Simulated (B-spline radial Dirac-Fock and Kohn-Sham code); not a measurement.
The computed values come from a radial atomic solver: Dirac-Fock energy differences between relaxed states, corrected for Breit and QED terms. Free neutral atoms.

Question: Order these X-ray lines by photon energy, lowest first.
A. Ac Lβ2
B. W Lγ4
C. Nb Kβ2'
D. Lr Lβ4
E. At Lγ2
F. Pa Lβ7

Answer: B (12067.9 eV), A (15224.9 eV), F (16417.7 eV), E (16582.2 eV), C (18951.3 eV), D (22610.6 eV).
